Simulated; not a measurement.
CH6ClNSi2 (`[SiH3][Si]1(Cl)CN1`) at its PBE0-D4/def2-TZVP geometry, where that method's forces vanish. Charge 0, multiplicity 1.

```xyz
11

Si   -0.8741    1.8495   -0.2389
Si   -0.3408   -0.4070   -0.0975
Cl   -1.9589   -1.5689   -0.6248
C     1.2944   -1.2226   -0.2081
N     0.7075   -0.9348    1.1389
H     0.3495    2.6446    0.0343
H    -1.3801    2.1466   -1.6033
H    -1.9256    2.1726    0.7598
H     1.2818   -2.2611   -0.5396
H     2.2367   -0.7189   -0.4090
H     0.6098   -1.6999    1.7881
```

(1) What forces (eV/Å) does r2SCAN-D4/def2-TZVPP give on these atoms? (Best estimate.)

Results:

(1) The program gave:
```
Si1  0.008 -0.005  0.003
Si2 -0.065  0.099 -0.043
Cl3 -0.072 -0.054 -0.029
C4   0.153 -0.093 -0.226
N5  -0.010  0.095  0.276
H6  -0.027 -0.003 -0.006
H7   0.006  0.004  0.028
H8   0.015  0.008 -0.019
H9   0.001 -0.002 -0.002
H10  0.000 -0.005  0.011
H11 -0.007 -0.044  0.006
```

Wall times of runs on this molecule (11 atoms): PBE0-D4/def2-TZVPP single point, 2.9 s; r2SCAN-D4/def2-TZVPP single point, 3.7 s; PBE0-D4/def2-TZVP relaxation, 34 s. They ran on 4 threads of Intel Xeon Platinum 8488C. The hosts were shared, and the program was a development build.
